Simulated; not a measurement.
A nudged elastic band was laid between two geometries of F3GeH + H2S (8 atoms, charge 0, multiplicity 1).

Computed with RKS B3LYP-D4/def2-SVP.

- movable images: 7
- climbing image: yes
- spring: 5.0 eV/Å²
- optimiser: quadratic models (default)
- start path: through a guess of the saddle point
- force threshold: 0.05 eV/Å
- iteration limit: 60
- end points: relaxed

Initial state:

```xyz
8
Properties=species:S:1:pos:R:3
Ge 0.303 0.035 0.038
H 0.579 0.737 1.352
F 1.741 -0.046 -0.912
F -0.837 0.822 -0.991
F -0.200 -1.611 0.179
S -2.677 0.029 1.655
H -2.974 0.420 0.394
H -2.505 -1.258 1.274
```

Final state:

```xyz
8
Properties=species:S:1:pos:R:3
Ge -0.677 -0.360 -0.366
H 0.295 0.857 2.319
F 0.816 -0.779 0.381
F -0.442 1.233 -0.970
F -0.857 -1.371 -1.751
S -2.399 -0.596 0.965
H -3.077 -1.256 -0.006
H -0.230 1.399 2.416
```

Problem. Which bonds break or form, and what moves?

Solution. Bonds broken: Ge1–H2, S6–H8. Bonds formed: Ge1–S6, H2–H8. F3GeH + H2S becomes F3GeHS + H2.

Problem. Give the energies along the band, and the barrier.

Solution. The run converged. The highest image is number 4 of 0 to 8, 219.5 kJ/mol above the first end and 217.0 kJ/mol above the last; the last end lies 2.5 kJ/mol above the first. Neighbouring images differ by up to 2.1 eV, so the band resolves the path poorly. A vibrational analysis at the climbing image gives one clearly imaginary mode, 1409i cm⁻¹: a first-order saddle point. The orbitals stay closed-shell, which can raise the energy where a bond breaks towards radicals; this wasn't checked here.

```
image  path coordinate (Å)  energy (kJ/mol)  Ge1–H2 (Å)  S6–H8 (Å)  Ge1–S6 (Å)
    0                 0.00              0.0        1.52       1.35        3.39
    1                 1.20              3.5        1.52       1.35        3.37
    2                 2.40              6.0        1.52       1.35        3.41
    3                 3.60             24.8        1.52       1.35        3.17
    4                 4.80            219.5        1.80       1.73        2.45
    5                 6.54             15.4        3.06       2.79        2.20
    6                 8.28              3.2        3.84       4.76        2.19
    7                10.03              2.9        3.46       3.60        2.19
    8                11.77              2.5        3.11       3.28        2.19
```

Problem. What is the geometry of the highest image?

Solution. 
```xyz
8
Properties=species:S:1:pos:R:3
Ge -0.330 -0.035 -0.122
H -0.063 0.066 1.652
F 1.387 -0.300 -0.158
F -0.395 1.447 -1.007
F -0.809 -1.506 -0.903
S -2.554 0.299 0.855
H -2.754 -1.037 0.962
H -1.054 0.193 1.710
```

Run time: 7.3 min on 2 threads of Arm Neoverse V2, with other jobs on the host, peak memory 0.26 GiB.
